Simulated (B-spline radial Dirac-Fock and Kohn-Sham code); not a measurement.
# Energy-loss ionisation edge N1 (4s) of Db

System: the Db atom in the configuration [Rn] 5f14 6d3 7s2 (predicted ground configuration). Model: the first Born approximation with generalised oscillator strengths from a Dirac-Hartree-Slater potential (longitudinal and transverse terms; continuum final states only, so no white lines or fine structure). Program: a radial finite-basis atomic code. The edge is taken at 2324.0 eV (orbital energy of the model).

The run's input, task.json:

```json
{"items": [{
  "Z": 105,
  "q": 0,
  "cfg": [[1, 0, 2], [2, 0, 2], [2, 1, 6], [3, 0, 2], [3, 1, 6], [3, 2, 10], [4, 0, 2], [4, 1, 6], [4, 2, 10], [4, 3, 14], [5, 0, 2], [5, 1, 6], [5, 2, 10], [5, 3, 14], [6, 0, 2], [6, 1, 6], [6, 2, 3], [7, 0, 2]],
  "A": 268,
  "rrms": 5.9599,
  "do": "eels",
  "beams": [[60, 5], [60, 20], [80, 5], [80, 10], [100, 5], [100, 50], [100, 100], [120, 5], [120, 50], [200, 10], [200, 20], [200, 50], [200, 100], [300, 50]]
}]}
```

Run with: `python xray2_run.py task.json out`

Generalised oscillator strength df/dE of the whole subshell in 10⁻³ per eV, against momentum transfer:

| q (1/a₀) | 10 eV above | 15 eV above | 40 eV above | 250 eV above |
| --- | --- | --- | --- | --- |
| 0.0400 | 0.134 | 0.132 | 0.134 | 0.120 |
| 0.0527 | 0.134 | 0.132 | 0.134 | 0.120 |
| 0.0695 | 0.134 | 0.131 | 0.134 | 0.120 |
| 0.0916 | 0.134 | 0.131 | 0.134 | 0.120 |
| 0.121 | 0.134 | 0.131 | 0.134 | 0.120 |
| 0.159 | 0.134 | 0.131 | 0.134 | 0.120 |
| 0.210 | 0.134 | 0.131 | 0.133 | 0.120 |
| 0.277 | 0.134 | 0.131 | 0.133 | 0.120 |
| 0.365 | 0.134 | 0.131 | 0.133 | 0.121 |
| 0.481 | 0.134 | 0.131 | 0.133 | 0.121 |
| 0.634 | 0.134 | 0.132 | 0.134 | 0.121 |
| 0.836 | 0.135 | 0.133 | 0.134 | 0.122 |
| 1.10 | 0.136 | 0.134 | 0.136 | 0.123 |
| 1.45 | 0.138 | 0.137 | 0.138 | 0.125 |
| 1.91 | 0.142 | 0.141 | 0.142 | 0.129 |
| 2.52 | 0.147 | 0.147 | 0.149 | 0.136 |
| 3.33 | 0.155 | 0.157 | 0.161 | 0.150 |
| 4.39 | 0.166 | 0.171 | 0.179 | 0.175 |
| 5.78 | 0.182 | 0.189 | 0.202 | 0.222 |
| 7.62 | 0.206 | 0.212 | 0.225 | 0.300 |
| 10.0 | 0.231 | 0.231 | 0.233 | 0.379 |
| 13.2 | 0.192 | 0.195 | 0.197 | 0.348 |
| 17.5 | 0.0717 | 0.0817 | 0.0959 | 0.170 |
| 23.0 | 0.00641 | 0.00968 | 0.0153 | 0.0274 |
| 30.3 | 0.000476 | 0.000480 | 0.000486 | 0.000555 |
| 40.0 | 0.000646 | 0.000803 | 0.00108 | 0.00129 |

As q goes to zero the values tend to the optical oscillator strength. At 250 eV above the edge the largest value on this grid is at q = 10.0 per a₀; a free electron at rest would take up the loss of 2574 eV at q = 13.8 per a₀, where the Bethe ridge forms once the loss is well above the edge energy.

Values without a named source are computed, but for edge energies of neutral atoms, which are taken from tables.
